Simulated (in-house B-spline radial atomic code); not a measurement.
Whole-atom quantities along the 49-electron series, configuration [Kr] 4d10 4f3. Computed with an all-electron radial atomic-structure program (B-spline basis): non-relativistic Hartree-Fock, average of the configuration, point nuclei.

For ions that NIST doesn't list, the configuration is carried over from the isoelectronic series.

This level leaves out relativity, spin-orbit splitting included, which matters for heavy ions.

```
  ion    Z  E/Z² (Eh)  Σ<r²> (bohr²)  n(0)/Z³ (bohr⁻³)  Lamb diamagnetic shielding (ppm)  repulsion over attraction
Fm51+  100    -2.9529         2.4576           0.72343                           11598.2                   0.096143
Md52+  101    -2.9591         2.3924           0.72366                             11728                   0.095311
No53+  102    -2.9653         2.3298           0.72388                           11857.9                   0.094492
Lr54+  103    -2.9713         2.2697            0.7241                           11987.8                   0.093686
Rf55+  104          ?              ?                 ?                                 ?                          ?
Db56+  105     -2.983         2.1564           0.72454                           12247.5                   0.092113
Sg57+  106    -2.9887         2.1029           0.72475                           12377.4                   0.091345
Bh58+  107    -2.9943         2.0514           0.72495                           12507.3                    0.09059
Hs59+  108    -2.9999         2.0018           0.72516                           12637.2                   0.089846
Mt60+  109          ?              ?                 ?                                 ?                          ?
Ds61+  110          ?              ?                 ?                                 ?                          ?
Rg62+  111    -3.0159         1.8635           0.72575                           13026.7                   0.087682
Cn63+  112    -3.0211         1.8206           0.72594                           13156.6                   0.086983
Fl65+  114    -3.0312         1.7392           0.72632                           13416.3                   0.085617
Mc66+  115    -3.0362         1.7006            0.7265                           13546.2                   0.084949
Lv67+  116     -3.041         1.6632           0.72668                             13676                   0.084291
Ts68+  117    -3.0458         1.6271           0.72685                           13805.9                   0.083643
Og69+  118    -3.0505         1.5921           0.72703                           13935.7                   0.083004
```

(1) Fill in the row of Rf55+.

(2) Fill in the row of Mt60+.

(3) Fill in the row of Ds61+.

(4) With what power of Z does the column «Σ<r²> (bohr²)» change over this range?

Results:

(1) E/Z² (Eh): -2.9772; Σ<r²> (bohr²): 2.2119; n(0)/Z³ (bohr⁻³): 0.72432; Lamb diamagnetic shielding (ppm): 12117.7; repulsion over attraction: 0.092893.

(2) E/Z² (Eh): -3.0053; Σ<r²> (bohr²): 1.9541; n(0)/Z³ (bohr⁻³): 0.72536; Lamb diamagnetic shielding (ppm): 12767; repulsion over attraction: 0.089113.

(3) E/Z² (Eh): -3.0107; Σ<r²> (bohr²): 1.908; n(0)/Z³ (bohr⁻³): 0.72556; Lamb diamagnetic shielding (ppm): 12896.9; repulsion over attraction: 0.088392.

(4) A fit of the logarithm of its size against log Z from Z = 100 to 118 has slope -2.62. Unscreened non-relativistic hydrogenic orbitals would give -2.

Run times: 18 timed runs behind this took 0.05 to 0.18 s of wall time each (median 0.08 s), on one thread (processor not recorded).
